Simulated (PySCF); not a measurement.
C₅H₁₃O₂Si, charge -1, singlet, geometry from GFN2-xTB of the parent state (a state made from the parent by changing its charge) (in this run its highest filled SCF level lies above zero, so its values depend strongly on the basis, on diffuse functions most of all); MP2/STO-3G (PySCF).

PySCF was given this input:
```python
from pyscf import gto, scf, mp

mol = gto.M(
    atom='''
C    -0.53608428    1.59741379   -1.87181813
Si   -0.11736644    0.93842841   -0.19522785
O    -1.02666715   -0.32203766    0.28778781
C    -2.41092301   -0.38594724    0.47464053
C    -2.77010341   -1.68109296    1.18858523
O     1.39656078    0.40061828   -0.35698788
C     2.18225323   -0.31463439    0.55532344
C     3.41189024   -0.86119726   -0.15467503
H    -1.55459834    1.74297786   -2.18475740
H     0.20253785    1.99901246   -2.53971618
H    -0.21631307    1.97910820    0.84676853
H    -2.74746741    0.47723964    1.06235511
H    -2.90876859   -0.34147202   -0.50223419
H    -2.43112153   -2.53190431    0.60340964
H    -2.28593384   -1.71538195    2.16122715
H    -3.84634796   -1.74637247    1.32358646
H     1.59647846   -1.13416246    0.98600211
H     2.48284490    0.35561608    1.37104260
H     3.98671879   -0.04329834   -0.58115987
H     3.10858626   -1.52598692   -0.95896810
H     4.03516911   -1.40927045    0.54689807
''',
    basis='sto-3g',
    charge=-1,
    verbose=5,
)

mf = scf.RHF(mol)
mf.kernel()

pt = mp.MP2(mf)
pt.kernel()
print('E(MP2) = %.10f' % pt.e_tot)
mf.analyze()
```

Output, abridged:

```
PySCF version 2.14.0

[INPUT] verbose = 5
[INPUT] max_memory = 4000
[INPUT] num. atoms = 21
[INPUT] num. electrons = 74
[INPUT] charge = -1
[INPUT] spin (= nelec alpha-beta = 2S) = 0
[INPUT] symmetry False subgroup None
[INPUT] Mole.unit = angstrom
[INPUT] Symbol           X                Y                Z      unit          X                Y                Z       unit  Magmom
[...]
[INPUT] ---------------- BASIS SET ----------------
[INPUT] l, kappa, [nprim/nctr], expnt,             c_1 c_2 ...
[INPUT] O
[...]
                                23.808861         0.53532814
                                6.4436083         0.44463454
[...]
                                1.1695961         0.39951283
                                0.380389          0.70011547
[...]
                                1.1695961         0.60768372
                                0.380389          0.39195739
[INPUT] H
[...]
                                0.62391373        0.53532814
                                0.1688554         0.44463454
[INPUT] C
[...]
                                13.045096         0.53532814
                                3.5305122         0.44463454
[...]
                                0.6834831         0.39951283
                                0.2222899         0.70011547
[...]
                                0.6834831         0.60768372
                                0.2222899         0.39195739
[INPUT] Si
[...]
                                74.28083305       0.5353281423
                                20.10329229       0.4446345422
[...]
                                5.389706871       0.3995128261
                                1.752899952       0.7001154689
[...]
                                0.4125648801      0.2255954336
                                0.1614750979      0.900398426
[...]
                                5.389706871       0.6076837186
                                1.752899952       0.3919573931
[...]
                                0.4125648801      0.5951670053
                                0.1614750979      0.462001012

nuclear repulsion = 476.515668011308
number of shells = 39
number of NR pGTOs = 171
number of NR cGTOs = 57
basis = sto-3g
ecp = {}

******** <class 'pyscf.scf.hf.RHF'> ********
method = RHF
initial guess = minao
damping factor = 0
level_shift factor = 0
DIIS = <class 'pyscf.scf.diis.CDIIS'>
diis_start_cycle = 1
diis_space = 8
diis_damp = 0
SCF conv_tol = 1e-09
SCF conv_tol_grad = None
SCF max_cycles = 50
direct_scf = True
direct_scf_tol = 1e-13
Set gradient conv threshold to 3.16228e-05
Initial guess from minao.
E1 = -1804.6703690058805  E2 = 699.1206726108126  Ecoul = 767.1068548256046  Exc = -67.98618221479205
init E= -629.03402838376
cond(S) = 11.682087271735117
[...]
  mo_energy =
[-68.00247036 -20.68940895 -20.68648086 -11.15140407 -11.14889419
 -11.14860908 -11.14416967 -11.13443985  -6.02005244  -4.02527388
  -4.02348346  -4.02130107  -1.81228664  -1.74188475  -1.3745523
  -1.33300169  -1.17443874  -1.01108099  -0.9940143   -0.82148789
  -0.7036335   -0.68037826  -0.65230899  -0.59558247  -0.58507313
  -0.53196971  -0.50959848  -0.4965605   -0.48531388  -0.46872909
  -0.45840073  -0.39289741  -0.37592044  -0.36677701  -0.35262047
  -0.33249587  -0.10516974   0.2255644    0.28936721   0.3553432
   0.41964938   0.45735333   0.47628061   0.49491841   0.50357766
   0.52272772   0.52868856   0.53429178   0.54153903   0.56248144
   0.56560248   0.59030052   0.61111483   0.61745314   0.63144283
   0.6337187    0.64811792]
E1 = -1833.0282240148033  E2 = 729.0749643980029  Ecoul = 797.90279170294  Exc = -68.82782730493716
cycle= 1 E= -627.437591605493  delta_E=  1.6  |g|= 0.778  |ddm|= 5.46
[...]
  mo_energy =
[-6.78000479e+01 -1.96694438e+01 -1.96552945e+01 -1.10312953e+01
 -1.10263219e+01 -1.09277082e+01 -1.09154625e+01 -1.01352271e+01
 -5.75198000e+00 -3.77746545e+00 -3.77712492e+00 -3.77402998e+00
 -9.90563864e-01 -9.71863389e-01 -8.37209611e-01 -8.21284467e-01
 -6.64804868e-01 -6.55093849e-01 -4.80623105e-01 -4.73726740e-01
 -4.65079534e-01 -4.39145730e-01 -3.99663576e-01 -3.81366965e-01
 -3.75931543e-01 -3.62897424e-01 -3.53809893e-01 -3.25894525e-01
 -2.56017770e-01 -2.43552760e-01 -8.66836523e-02 -5.52590778e-02
 -2.89742828e-02 -2.12473617e-02  7.25727001e-03  5.85185366e-02
  3.03465184e-01  7.08024388e-01  7.27840736e-01  7.54017594e-01
  7.63543090e-01  7.88984810e-01  7.98870956e-01  8.17133863e-01
  8.38139724e-01  8.45529451e-01  8.56077852e-01  8.62847218e-01
  8.68848437e-01  8.71523820e-01  8.98032250e-01  9.13648476e-01
  9.52162555e-01  1.06133988e+00  1.10080808e+00  1.25743668e+00
  1.31486362e+00]
E1 = -1829.204752727843  E2 = 725.0341866722571  Ecoul = 793.4513038022234  Exc = -68.4171171299663
cycle= 2 E= -627.654898044278  delta_E= -0.217  |g|= 0.194  |ddm|=  1.4
[...]
  mo_energy =
[-6.77567578e+01 -1.99786734e+01 -1.99523329e+01 -1.09290086e+01
 -1.09258952e+01 -1.09129754e+01 -1.09116676e+01 -1.04385189e+01
 -5.73824246e+00 -3.76475973e+00 -3.76284685e+00 -3.76126453e+00
 -1.07959726e+00 -1.05507957e+00 -8.34366864e-01 -8.27870964e-01
 -6.56861397e-01 -6.47885831e-01 -5.00873864e-01 -4.65550197e-01
 -4.63591484e-01 -4.44577076e-01 -4.38797478e-01 -3.83860632e-01
 -3.71728718e-01 -3.55949705e-01 -3.53993890e-01 -3.46144033e-01
 -3.11394081e-01 -2.80482348e-01 -1.88151609e-01 -1.58165933e-01
 -1.45750630e-01 -1.41767588e-01 -1.20325085e-01 -4.31472527e-02
  1.64377365e-01  6.79801402e-01  7.09992374e-01  7.73025060e-01
  7.77069903e-01  8.02336543e-01  8.09358130e-01  8.22711487e-01
  8.35259104e-01  8.48006784e-01  8.55870385e-01  8.65035197e-01
  8.80603895e-01  8.95839255e-01  9.00181206e-01  9.21272332e-01
  9.26730292e-01  1.00430632e+00  1.02713636e+00  1.15457471e+00
  1.20605994e+00]
E1 = -1829.4112158178355  E2 = 725.227434796701  Ecoul = 793.7139911761765  Exc = -68.48655637947547
cycle= 3 E= -627.668113009827  delta_E= -0.0132  |g|= 0.0427  |ddm|= 0.314
[...]
  mo_energy =
[...]
converged SCF energy = -627.669271081925
E(RMP2) = -628.015482026016  E_corr = -0.346210944091401
E(SCS-RMP2) = -628.046623196953  E_corr = -0.377352115028163
E(MP2) = -628.0154820260
Total Energy =                        -627.669271081924535
[...]
1 Si 3px        -0.08976  -0.01239   0.06970   0.13488  -0.17577
1 Si 3py         0.03165   0.01376   0.10356   0.27702   0.31787
1 Si 3pz        -0.07471  -0.05013   0.11850  -0.30730   0.16054
2 O 1s           0.00038  -0.00077  -0.00057   0.00082   0.00099
2 O 2s           0.00164   0.04360   0.03150  -0.04521  -0.05663
2 O 2px          0.01331  -0.07992  -0.02866   0.40160   0.38406
2 O 2py         -0.04538   0.03103  -0.01312   0.15376   0.07068
2 O 2pz          0.01139   0.07885  -0.09908  -0.03600  -0.11565
3 C 1s          -0.00617   0.00051   0.00115  -0.00317  -0.00289
3 C 2s           0.41676  -0.04351  -0.08263   0.25060   0.23409
3 C 2px         -0.29038  -0.13962   0.04903   0.29174   0.27960
3 C 2py          0.20021  -0.14466   0.14394  -0.10077  -0.03850
3 C 2pz          0.03374  -0.31493   0.35070  -0.08985   0.01862
4 C 1s           0.00443  -0.00037  -0.00069   0.00148   0.00128
4 C 2s          -0.27859   0.02229   0.04181  -0.08901  -0.07617
4 C 2px          0.31096   0.12589  -0.03324  -0.14619  -0.12888
4 C 2py         -0.12576   0.12461  -0.14469   0.00125  -0.02882
4 C 2pz         -0.08212   0.26927  -0.27390   0.07049   0.01833
5 O 1s          -0.00022   0.00037  -0.00074  -0.00178  -0.00006
5 O 2s           0.00962  -0.02542   0.04108   0.09224  -0.00230
5 O 2px         -0.02465  -0.07504   0.03453   0.15688  -0.36777
5 O 2py          0.00904  -0.03534  -0.14065  -0.19498   0.16079
5 O 2pz          0.01578  -0.03722   0.02790   0.20564  -0.17999
6 C 1s           0.00085   0.00003   0.00135   0.00277  -0.00275
6 C 2s          -0.05832   0.00226  -0.10162  -0.22866   0.21470
6 C 2px         -0.00107   0.17657   0.20890   0.09973  -0.06943
6 C 2py          0.02705   0.36099   0.26241  -0.07914   0.18155
6 C 2pz         -0.05161   0.00709   0.16669   0.19541  -0.22077
7 C 1s          -0.00063   0.00009  -0.00109  -0.00143   0.00124
7 C 2s           0.03958  -0.00651   0.06958   0.08647  -0.07496
7 C 2px          0.01048  -0.14375  -0.20188  -0.09727   0.06647
7 C 2py         -0.03231  -0.32875  -0.21424   0.06254  -0.09332
7 C 2pz          0.03993  -0.01631  -0.13192  -0.07560   0.06506
8 H 1s           0.00306   0.01034   0.00036   0.19661  -0.16068
9 H 1s           0.04345   0.00714  -0.03014   0.03093  -0.04865
10 H 1s          0.00096   0.01110  -0.09252   0.01583  -0.08370
11 H 1s         -0.42730   0.21732  -0.18260   0.04098  -0.04300
12 H 1s         -0.31110  -0.24619   0.31032  -0.08746  -0.00626
13 H 1s         -0.04535   0.15259  -0.22168   0.10028   0.05118
14 H 1s          0.09431  -0.24333   0.17940   0.03952   0.05985
15 H 1s          0.39583   0.06527  -0.02786  -0.06295  -0.05204
16 H 1s          0.06334   0.28523   0.24903   0.06023   0.03556
17 H 1s          0.04916  -0.21848  -0.21294   0.02505  -0.05001
18 H 1s          0.00667   0.25679   0.13984  -0.05608   0.07484
19 H 1s         -0.01141  -0.20305  -0.26244  -0.07086   0.03822
20 H 1s         -0.05928  -0.05365   0.03690   0.05291  -0.04996
               #56       #57
0 C 1s           0.00505  -0.00014
0 C 2s          -0.35392   0.00824
0 C 2px          0.09777   0.71255
0 C 2py         -0.29360   0.08097
0 C 2pz          0.57061  -0.09736
1 Si 1s         -0.00033  -0.00006
1 Si 2s          0.00158   0.00028
1 Si 3s         -0.15825  -0.02429
1 Si 2px        -0.00046   0.00729
1 Si 2py         0.00067   0.00117
1 Si 2pz        -0.00592  -0.00300
1 Si 3px         0.01277  -0.22845
1 Si 3py        -0.02793  -0.03927
1 Si 3pz         0.21717   0.09066
2 O 1s          -0.00015   0.00078
2 O 2s           0.00490  -0.03903
2 O 2px          0.00595  -0.02668
2 O 2py          0.00445  -0.06887
2 O 2pz         -0.03650   0.00938
3 C 1s          -0.00027  -0.00001
3 C 2s           0.01715   0.00542
3 C 2px         -0.00237  -0.01998
3 C 2py          0.00144   0.00955
3 C 2pz          0.00212   0.00412
4 C 1s           0.00008   0.00004
4 C 2s          -0.00531  -0.00166
4 C 2px          0.00088   0.00050
4 C 2py         -0.00460  -0.00286
4 C 2pz          0.00084  -0.00000
5 O 1s          -0.00009  -0.00075
5 O 2s           0.00449   0.03989
5 O 2px         -0.06837  -0.09487
5 O 2py          0.03753   0.06666
5 O 2pz         -0.05367  -0.01944
6 C 1s          -0.00050  -0.00043
6 C 2s           0.04312   0.03367
6 C 2px         -0.01074  -0.01511
6 C 2py          0.02624   0.01666
6 C 2pz         -0.04032  -0.04374
7 C 1s           0.00023   0.00017
7 C 2s          -0.01362  -0.01078
7 C 2px          0.01405   0.01045
7 C 2py         -0.01224  -0.00634
7 C 2pz          0.00454   0.00295
8 H 1s           0.38499   0.45261
9 H 1s           0.46446  -0.42539
10 H 1s         -0.01258  -0.01737
11 H 1s         -0.01001  -0.01991
12 H 1s         -0.01397  -0.01138
13 H 1s          0.00007  -0.00076
14 H 1s          0.00160   0.00071
15 H 1s          0.00282   0.00078
16 H 1s         -0.00068   0.00048
17 H 1s         -0.00900   0.00573
18 H 1s          0.00705   0.00410
19 H 1s          0.00480   0.00458
20 H 1s         -0.00430  -0.00164
 ** Mulliken pop on meta-lowdin orthogonal AOs  **
 ** Mulliken pop  **
 ** Mulliken atomic charges  **
charge of    0C =     -0.68292
charge of    1Si =      0.83821
charge of    2O =     -0.40380
charge of    3C =      0.06140
charge of    4C =     -0.11005
charge of    5O =     -0.37306
charge of    6C =      0.05195
charge of    7C =     -0.10816
charge of    8H =     -0.08730
charge of    9H =     -0.07808
charge of   10H =     -0.26058
charge of   11H =     -0.00351
charge of   12H =      0.01056
charge of   13H =      0.03010
charge of   14H =      0.02494
charge of   15H =      0.01718
charge of   16H =      0.00206
charge of   17H =     -0.00722
charge of   18H =      0.03070
charge of   19H =      0.03293
charge of   20H =      0.01466

WARN: System has nonzero charge -1; the dipole moment is origin-dependent.
Location of origin: [0. 0. 0.]

Dipole moment(X, Y, Z, Debye):  1.14265, -5.49038,  6.83804
```
